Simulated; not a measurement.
Reaction (redistribution): `O=C(O)C[SiH2]F` + `[GeH3][Br]` → `O=C(O)C[SiH3]` + `[F][GeH2][Br]`

Calculated with an electronic-structure code (gas phase, PBE0-D4/def2-TZVP geometries, no zero-point term in ΔE). CCSD(T)/CBS is the MP2 limit (def2-TZVPP, def2-QZVPP) plus CCSD(T) − MP2 in def2-TZVPP, frozen cores. Functionals use def2-TZVPP. B3LYP here is the variant with VWN-RPA as its local correlation; programs differ in this. For Br, Ge outer-core shells are correlated without core-valence functions, which leaves a few kJ/mol of doubt a bond. Scalar relativity is left out up to krypton. One conformer a species, not always the lowest.

```csv
level,ΔE (kcal/mol)
PBE0-D4,18.0
B3LYP-D4,18.1
MP2/def2-TZVPP,18.8
HF/def2-QZVPP,19.3
```

(1) What does CCSD(T)/CBS give? (An estimate is asked.)

Largest T1 diagnostic among the species: 0.014.

Results:

(1) The program gave: +19.3 kcal/mol. The listed levels differ from it by -1.3, -1.2, -0.5, 0.0 kcal/mol.

From PBE to PBE0 (25 % exact exchange), in def2-TZVPP and without D4, ΔE moves by +1.3 kcal/mol.

CCSD(T)/CBS has its own doubt, a few kJ/mol and more with outer-core shells, so smaller differences from it don't rank the levels.

Wall-clock times of runs on species here (5 to 11 atoms): PBE0-D4/def2-TZVPP single point (4 runs), 0.85 to 6 s each; CCSD(T)/def2-TZVPP single point (4 runs), 9.5 s to 8 min each. They ran on 2 to 4 threads of various Arm Neoverse and Intel Xeon processors (where recorded). Some hosts were shared, so the times are rough. The program was a development build.
